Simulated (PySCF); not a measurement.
Order these species by their calculated properties.

Each SMILES stands for a single optimised conformer of the isolated species, non-relativistic unless stated. Electronic properties by PySCF.

Dipoles, sizes and rotational constants follow the conformer. The torsions of the flexible species, by atom-mapped SMILES:
- `[CH2:1]=[C:2]([CH3:3])[C:4]([F:5])=[C:6]([F:7])[F:8]`: C1–C2–C4–F5 0°
- `[CH3:1][CH2:2][C@@H:3]1[O:4][C:5](=[O:6])[O:7][C@@H:8]1[F:9]`: C1–C2–C3–O4 -67°
- `[N:1]#[C:2][C@@:3]([SiH3:4])([CH:5]=[O:6])[C:7]([NH2:8])=[O:9]`: C2–C3–C5–O6 134°, C2–C3–C7–N8 -76°, H–N8–C7–C3 -10°, H–N8–C7–C3 -175°
- `[CH3:1]/[C:2]([CH2:3][F:4])=[C:5](/[SiH3:6])[CH2:7][F:8]`: C1–C2–C3–F4 59°, C2–C5–C7–F8 165°

**Question.** Rank by dipole moment, lowest first (PBE0/def2-SVPD at GFN2-xTB geometries).
A. `C#C/C=C(\F)C#C`
B. `O=C[C@](C#N)(C(=O)N)[SiH3]`
C. `C=C(C)C(F)=C(F)F`
D. `CC[C@@H]1OC(=O)O[C@@H]1F`

**Answer.** A (1.60 D), C (1.94 D), B (2.13 D), D (5.01 D).

**Question.** By how much do the two ends of that ranking differ?

**Answer.** By 3.41 D, between `CC[C@@H]1OC(=O)O[C@@H]1F` and `C#C/C=C(\F)C#C`.

**Question.** Rank by HOMO–LUMO gap, lowest first (PBE0/def2-SVPD at GFN2-xTB geometries).
A. `C=C(C)C(F)=C(F)F`
B. `CC[C@@H]1OC(=O)O[C@@H]1F`
C. `C#C/C=C(\F)C#C`
D. `N#C[C@@]([SiH3])(C=O)C(N)=O`

**Answer.** C (5.13 eV), A (5.95 eV), D (6.33 eV), B (9.26 eV).

**Question.** Rank by smallest rotational constant, highest first (GFN2-xTB).
A. `C/C(CF)=C(/[SiH3])CF`
B. `N#C[C@@]([SiH3])(C=O)C(N)=O`
C. `CC[C@@H]1OC(=O)O[C@@H]1F`
D. `C=C(C)C(F)=C(F)F`

**Answer.** B (1.228 GHz), D (1.099 GHz), C (0.984 GHz), A (0.763 GHz).

**Question.** Rank by lowest singlet excitation, lowest first (TDDFT PBE0/def2-SVPD at GFN2-xTB geometries).
A. `C=C(C)C(F)=C(F)F`
B. `CC[C@@H]1OC(=O)O[C@@H]1F`
C. `C#C/C=C(\F)C#C`
D. `[C@](C(=O)N)(C#N)([SiH3])C=O`

**Answer.** D (4.28 eV), C (4.86 eV), A (5.83 eV), B (7.14 eV).

**Question.** By how much do the two ends of that ranking differ?

**Answer.** By 2.86 eV, between `CC[C@@H]1OC(=O)O[C@@H]1F` and `N#C[C@@]([SiH3])(C=O)C(N)=O`.

**Question.** Rank by electronic spatial extent ⟨r²⟩ about the centre of nuclear charge, lowest first (PBE0/def2-SVPD at GFN2-xTB geometries).
A. `C=C(C)C(F)=C(F)F`
B. `N#C[C@](C(=O)N)(C=O)[SiH3]`
C. `CC[C@@H]1OC(=O)O[C@@H]1F`
D. `C#C/C=C(\F)C#C`

**Answer.** D (856 bohr²), A (978 bohr²), C (1178 bohr²), B (1233 bohr²).

**Question.** Rank by static isotropic polarisability, highest first (PBE0/def2-SVPD at GFN2-xTB geometries).
A. `CC[C@@H]1OC(=O)O[C@@H]1F`
B. `C#C/C=C(\F)C#C`
C. `N#C[C@@]([SiH3])(C=O)C(N)=O`
D. `C=C(C)C(F)=C(F)F`

**Answer.** C (89.4 au), B (79.2 au), A (68.2 au), D (66.5 au).

Run times: 5 timed runs behind this (inputs of 10 to 18 atoms) took 15 to 94 s of wall time each (median 47 s), on one thread of various AMD EPYC and Arm Neoverse processors (where recorded). Some hosts were shared, so the times are rough.
